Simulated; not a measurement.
The numbers below are computed, except where a source is named.
Species: the americium ion Am86+. Configuration: [He] 2s2 2p5. Code: a radial shooting solver on a logarithmic mesh with Libxc functionals. Model: scalar-relativistic Kohn-Sham, SCAN, spin-polarised, spherical densities, finite nucleus; open shells are filled with parallel spins first (spin-orbit coupling, left out, can overturn this in heavy ions); meta-GGA in the generalised Kohn-Sham scheme; Fermi nuclear charge, rms radius 5.9048 fm.

Radial electron density D(r) = 4 pi r^2 rho(r):

```
   r/bohr * D(r) (the largest magnitude, 134, reaches the edge; | marks zero)
 0.001115 |           *
  0.00134 |              *
 0.001611 |                 *
 0.001952 |                      *
 0.002346 |                           *
  0.00282 |                                *
 0.003389 |                                     *
 0.004107 |                                           *
 0.004936 |                                                *
 0.005934 |                                                    *
 0.007132 |                                                      *
 0.008642 |                                                      *
  0.01039 |                                                   *
  0.01249 |                                               *
  0.01501 |                                           *
  0.01819 |                                        *
  0.02186 |                                        *
  0.02628 |                                            *
  0.03158 |                                                  *
  0.03796 |                                                      *
    0.046 |                                                     *
  0.05529 |                                            *
  0.06646 |                               *
  0.07989 |                 *
   0.0968 |       *
   0.1164 | *
   0.1399 |*
   0.1681 *
```

D(r) has 2 maxima, at r = 0.00779, 0.0405 bohr, and minima at 0.0195 bohr, inside which lie 2.03 electrons.

The run behind this needed 0.08 s on one thread (processor not recorded).
